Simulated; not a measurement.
```yaml
crystal:
  periodic: [false, false, false]
  atoms:
    - {symbol: C, position_ang: [-0.170429, 1.725404, 0.358837]}
    - {symbol: C, position_ang: [0.097975, 0.960167, -0.697427]}
    - {symbol: F, position_ang: [0.314878, 1.582640, -1.880000]}
    - {symbol: B, position_ang: [0.185906, -0.586657, -0.709030]}
    - {symbol: C, position_ang: [-0.024764, -1.470161, 0.551795]}
    - {symbol: H, position_ang: [-0.348872, 1.263709, 1.319732]}
    - {symbol: H, position_ang: [-0.216798, 2.806265, 0.287152]}
    - {symbol: H, position_ang: [0.432827, -1.109949, -1.758033]}
    - {symbol: H, position_ang: [-0.821443, -2.197764, 0.354341]}
    - {symbol: H, position_ang: [0.871629, -2.082329, 0.711873]}
    - {symbol: H, position_ang: [-0.255509, -0.948325, 1.481359]}
basis:
  gaussian: {orbitals: def2-mTZVPP, final_grid: {core_spheres: 1, valence_spheres: 1, degree: 1}}
magnetization: {spin_polarized: true, initial_magnetization: 2}
hamiltonian: {xc: {name: wB97M-V}}
output: {forces: true}
```

```sh
$ dft run in.yaml --threads 4 --pin off --events-out ev --progress --plain --max-ram 10444MiB
```

Shortened log:

```
Functional definition: wB97M-V
1198 factors; integrals over basis functions are off by at most 1.4e-3 eV
276 factors; integrals over basis functions are off by at most 1.2e-5 eV
mean field evaluation 1: about -6593.3007 eV, gradient 2.8e1 eV
mean field evaluation 2: about -6595.5589 eV, gradient 1.8e1 eV
mean field evaluation 4: about -6597.1311 eV, gradient 1.5e0 eV
mean field evaluation 8: about -6578.8781 eV, gradient 8.5e0 eV
mean field evaluation 16: about -6579.4379 eV, gradient 4.0e-2 eV
mean field -6579.45435949 eV, -241.7904879970 hartree, gradient 1.6e-5 eV, S^2 2.013886; 0 other end points of the search recorded, 0 dependent functions left out
reference -6579.45455367 eV, -241.7904951330 hartree; 20, 18 occupied and 110, 112 virtual orbitals, 1198 factors
Total energy: -6579.45455367 eV, -241.7904951330 hartree
Atom 0 at    -0.170429     1.725404     0.358837 Å, force     0.314222    -7.549958     2.099950 eV/Å
Atom 1 at     0.097975     0.960167    -0.697427 Å, force    -0.686158     2.991801    -1.636528 eV/Å
Atom 2 at     0.314878     1.582640    -1.880000 Å, force    -0.276899    -2.247038     3.799454 eV/Å
Atom 3 at     0.185906    -0.586657    -0.709030 Å, force    -1.973610     6.739936     7.008971 eV/Å
Atom 4 at    -0.024764    -1.470161     0.551795 Å, force     1.270112    -2.916998    -4.371410 eV/Å
Atom 5 at    -0.348872     1.263709     1.319732 Å, force     1.130145     1.149637    -5.569118 eV/Å
Atom 6 at    -0.216798     2.806265     0.287152 Å, force     0.884991    -5.857299    -2.600200 eV/Å
Atom 7 at     0.432827    -1.109949    -1.758033 Å, force    -0.714791     1.303178     3.411931 eV/Å
Atom 8 at    -0.821443    -2.197764     0.354341 Å, force     1.208410     3.948235     1.012521 eV/Å
Atom 9 at     0.871629    -2.082329     0.711873 Å, force    -2.014651     3.905617     0.383548 eV/Å
Atom 10 at    -0.255509    -0.948325     1.481359 Å, force     0.858229    -1.467111    -3.539120 eV/Å
Dipole moment:    -0.050598     0.166193     0.494630 e Å
```

In this input the integration grid is far too coarse. The calculation finished and met its thresholds. The result belongs to that input, not to the molecule as meant.
